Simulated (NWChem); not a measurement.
```csv
,SMILES,formula,geometry optimised at
A,[Cl][GaH2],GaH2Cl,B3LYP/6-31G* (spherical d)
B,N[Se][SeH],NH3Se2,PBE-D3(BJ)/def2-SVP
C,[Cd]([I])[Br],CdIBr,PBE-D3(BJ)/def2-SVP
D,OB(O)[SiH3],BSiH5O2,PBE0/def2-SVP
```

Q: Rank by dipole moment, lowest first, as NWChem gives it at B3PW91/def2-TZVP; def2 core potentials past Kr. Flexible species stand in one conformer each, which need not be the lowest.

A: C (0.64 D), B (1.68 D), A (2.11 D), D (3.40 D)
